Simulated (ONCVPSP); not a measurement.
# Pseudopotential generation for potassium (K): ONCV, PBE, scalar-relativistic.

The input file (ONCVPSP 4.0.1):

```
# ATOM AND REFERENCE CONFIGURATION
# atsym  z   nc   nv     iexc    psfile
  K 19.00    5    1        4      upf
#
#   n    l    f
    1    0    2.00
    2    0    2.00
    2    1    6.00
    3    0    2.00
    3    1    6.00
    4    0    0.50
#
# PSEUDOPOTENTIAL AND OPTIMIZATION
# lmax
    2
#
#   l,   rc,      ep,       ncon, nbas, qcut
    0    3.70    0.00    5    8    1.60
    1    3.55    0.07    3    6    2.30
    2    3.55    0.31    4    7    2.60
#
# LOCAL POTENTIAL
# lloc, lpopt,  rc(5),   dvloc0
    1    5    3.55    0.00
#
# VANDERBILT-KLEINMAN-BYLANDER PROJECTORs
# l, nproj, debl
    0    1    0.70
    1    0    2.90
    2    2    2.40
#
# MODEL CORE CHARGE
# icmod, fcfact, rcfact
    1    0.70    0.00
#
# LOG DERIVATIVE ANALYSIS
# epsh1, epsh2, depsh
   -2.00    5.00    0.02
#
# OUTPUT GRID
# rlmax, drl
    6.00    0.01
#
# TEST CONFIGURATIONS
# ncnf
    4
# nvcnf
#   n    l    f
    1
    4    0    1.00
#
    2
    4    0    0.00
    4    1    1.00
#
    2
    4    0    0.00
    3    2    1.00
#
    2
    4    0    0.50
    3    2    0.50
#
```

Command:

```bash
oncvpsp.x < K.dat > K.out
```

The program printed (shortened: citation, most of the input echo, consistency checks and plot data are left out):

```
ONCVPSP  (Optimized Norm-Conservinng Vanderbilt PSeudopotential)
scalar-relativistic version 4.0.1

#   n    l    f        energy (Ha)
    1    0    2.00    -1.2954505E+02
    2    0    2.00    -1.3091875E+01
    2    1    6.00    -1.0398647E+01
    3    0    2.00    -1.4024947E+00
    3    1    6.00    -7.9458991E-01
    4    0    0.50    -1.5740455E-01

Reference configufation results
  iterations    22
  all-electron total energy (Ha)   -6.02026429D+02

Begin loop to  construct optimized pseudo wave functions
and semi-local pseudopoentials for all angular momenta

Calculating optimized projector #   1

 for l=   0

    Fraction of norm inside rc  0.340668
    Optimizing pswf for qcut=   1.60 a_B^-1,  ecut=   1.28 Ha
    Residual kinetic energy error=  1.56D-03 Ha

    Energy error per electron        Cutoff
         Ha          eV             Ha
         0.01000     0.27211        0.60
         0.00100     0.02721        1.58
         0.00010     0.00272        6.31
         0.00001     0.00027        9.61

WARNING wellstate: moderately localized bound state found for n= 4 l=  1
WARNING scattering state with energy  0.05000000
WARNING will be used for the first projector

   Wellstate for l =  1  n =  5
     eigenvalue =   0.0500
     asymptotic potential =   0.5500
     half-point radius = 17.1710

Calculating optimized projector #   1

 for l=   1

    Fraction of norm inside rc  0.116990
    Optimizing pswf for qcut=   2.30 a_B^-1,  ecut=   2.63 Ha
    Residual kinetic energy error=  3.58D-06 Ha

    Energy error per electron        Cutoff
         Ha          eV             Ha
         0.01000     0.27211        0.32
         0.00100     0.02721        1.01
         0.00010     0.00272        1.77
         0.00001     0.00027        2.58

WARNING wellstate: moderately localized bound state found for n= 3 l=  2
WARNING scattering state with energy  0.05000000
WARNING will be used for the first projector

   Wellstate for l =  2  n =  4
     eigenvalue =   0.0500
     asymptotic potential =   0.5500
     half-point radius = 14.8135

   Wellstate for l =  2  n =  7
     eigenvalue =   2.4500
     asymptotic potential =   2.9500
     half-point radius =  6.0183

Calculating optimized projector #   1

 for l=   2

    Fraction of norm inside rc  0.290631
    Optimizing pswf for qcut=   2.60 a_B^-1,  ecut=   3.38 Ha
    Residual kinetic energy error=  1.21D-02 Ha

    Energy error per electron        Cutoff
         Ha          eV             Ha
         0.01000     0.27211        3.74
         0.00100     0.02721       11.58
         0.00010     0.00272       14.18
         0.00001     0.00027       19.15

Calculating optimized projector #   2

 for l=   2

    Fraction of norm inside rc  0.244103
    Optimizing pswf for qcut=   2.60 a_B^-1,  ecut=   3.38 Ha
    Residual kinetic energy error=  1.93D-01 Ha

    Energy error per electron        Cutoff
         Ha          eV             Ha
         0.01000     0.27211       17.44
         0.00100     0.02721       20.34
         0.00010     0.00272       28.00
         0.00001     0.00027       45.49

Construct Vanderbilt / Kleinmman-Bylander projectors

B matrix Hermiticity error, ll=   2
   1   2    2.2423E-05

  Orthonormal projector coefficients  1.3315E+01 -1.5177E+00

Model core correction analysis
  based on d2Exc/dn_idn_j

d2excae - all-electron derivatives

   -6.576681D-03

d2excps - pseudofunction derivatives with no core correction

   -3.201771D-02

rms 2nd derivative error    2.544103E-02

Polynomial model core charge

d2excps - pseudofunction derivatives with core correction

   -1.109908D-02

rms 2nd derivative error    4.522396E-03

Pseudoatom total energy   -0.097996

Diagnostic tests using Vanderbilt-Kleinman-Bylander pseudopotentials
  1 or more projectors used as specified by nproj input data

   l    rcore       rmatch      e in        delta e   norm test  slope test

   0   3.7103441   3.8229982  -0.1574046  -0.0000001   1.0000001   1.0000560

   1   3.5581834   3.6662175   0.0500000  -0.0000088   0.9999914   0.9999914

   2   3.5581834   3.6662175   0.0500000   0.0000007   0.9999367   0.9999367
run_diag: lschvkbbe ERROR   2   5   2  60  2.45000001E+00  2.74500001E+00
   2   3.5581834   3.6662175   2.4500000   0.2950000   5.9025140   1.6964418

 Testing for bound ghosts
   n   l    E NL Schr. Eq   E Basis Diag.   E Cutoff

   1   0       -0.157405       -0.156332     13.55

   3   2       -0.042403       -0.032778     20.75

 Testing for highly-localized positive-energy ghosts
       l    <radius>/rc     E Basis Diag.   E Cutoff

       2        0.700499        7.507710     20.75  WARNING - GHOST(+)

       2        0.744538       12.652135     20.75  WARNING - GHOST(+)

       2        0.660024       26.037838     20.75  WARNING - GHOST(+)

Test configuration 0

   n   l     f        eae           eps        diff
   1   0  2.0000 -129.54504890
   2   0  2.0000  -13.09187533
   2   1  6.0000  -10.39864742
   3   0  2.0000   -1.40249466
   3   1  6.0000   -0.79458991
   4   0  0.5000   -0.15740455   -0.15740465   -9.31D-08

    Total energies and differences
      AE_ref= -6.02026429D+02  AE_tst= -6.02026429D+02  dif=  0.00D+00
      PS_ref= -9.79963843D-02  PS_tst= -9.79963843D-02  dif= -3.05D-16
      PSP excitation error=  3.05D-16

Test configuration 1

   n   l     f        eae           eps        diff
   1   0  2.0000 -129.44038251
   2   0  2.0000  -12.98741239
   2   1  6.0000  -10.29417630
   3   0  2.0000   -1.29883616
   3   1  6.0000   -0.69138552
   4   0  1.0000   -0.08522295   -0.08558569   -3.63D-04

    Total energies and differences
      AE_ref= -6.02026429D+02  AE_tst= -6.02086749D+02  dif= -6.03D-02
      PS_ref= -9.79963843D-02  PS_tst= -1.58441035D-01  dif= -6.04D-02
      PSP excitation error=  1.24D-04

Test configuration 2

   n   l     f        eae           eps        diff
   1   0  2.0000 -129.49531323
   2   0  2.0000  -13.04238593
   2   1  6.0000  -10.34909875
   3   0  2.0000   -1.35323671
   3   1  6.0000   -0.74498413
   4   1  1.0000   -0.05098105   -0.05114642   -1.65D-04

    Total energies and differences
      AE_ref= -6.02026429D+02  AE_tst= -6.02029693D+02  dif= -3.26D-03
      PS_ref= -9.79963843D-02  PS_tst= -1.01582464D-01  dif= -3.59D-03
      PSP excitation error=  3.22D-04

Test configuration 3

psatom: WARNING lschvkbb convergence error n,l,iter=   3   2   2
ea(ii),et,emin,emax -1.399833E-01 -1.259850E-01 -1.259850E-01 -1.259850E-01
run_config: WARNING for fully non-local PS atom, stg. 2
 WARNING no output for configuration 4

Test configuration 4

psatom: WARNING lschvkbb convergence error n,l,iter=   3   2   2
ea(ii),et,emin,emax -5.617498E-02 -5.055748E-02 -5.055748E-02 -5.055748E-02
run_config: WARNING for fully non-local PS atom, stg. 2
 WARNING no output for configuration 5
```

The run took about 3.9 s on one core of a shared server CPU.
